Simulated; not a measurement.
Gas-phase electronic energies from the program, PBE0-D4/def2-TZVP geometries. CBS: MP2 limit from def2 TZ/QZ plus the TZ coupled-cluster correction, frozen cores. This one scheme is used for every species. Functionals use def2-TZVPP. B3LYP here is the variant with VWN-RPA as its local correlation; programs differ in this. Each species was taken in one conformer, which may not be the lowest.

Reaction (formal exchange of groups at a B–Si bond): `B[SiH](F)CC` + `NCCO` → `BCCN` + `CC[SiH](O)F`

```json
{"level": "PBE0-D4", "ΔE (kcal/mol)": "-50.9"}
{"level": "B3LYP-D4", "ΔE (kcal/mol)": "-52.2"}
{"level": "B3LYP", "ΔE (kcal/mol)": "-52.1"}
{"level": "SCS-MP2/def2-QZVPP", "ΔE (kcal/mol)": "-54.6"}
```

Question: What does CCSD(T)/CBS give? (Estimate.)

Answer: the program gave: -53.2 kcal/mol. The listed levels differ from it by 2.3, 1.0, 1.1, -1.4 kcal/mol.

Largest T1 diagnostic among the species: 0.011.

From PBE to PBE0 (25 % exact exchange), in def2-TZVPP and without D4, ΔE moves by −1.5 kcal/mol.

CCSD(T)/CBS has its own doubt, a few kJ/mol and more with outer-core shells, so smaller differences from it don't rank the levels.

Wall times of runs on species here: CCSD(T)/def2-TZVPP single point (4 runs), 6 s to 7.2 min each. They ran on 2 to 4 threads of Arm Neoverse V1 or Arm Neoverse V2 (where recorded), plus one NVIDIA H100 GPU for one of the runs. Some shared hosts and GPUs; development build.
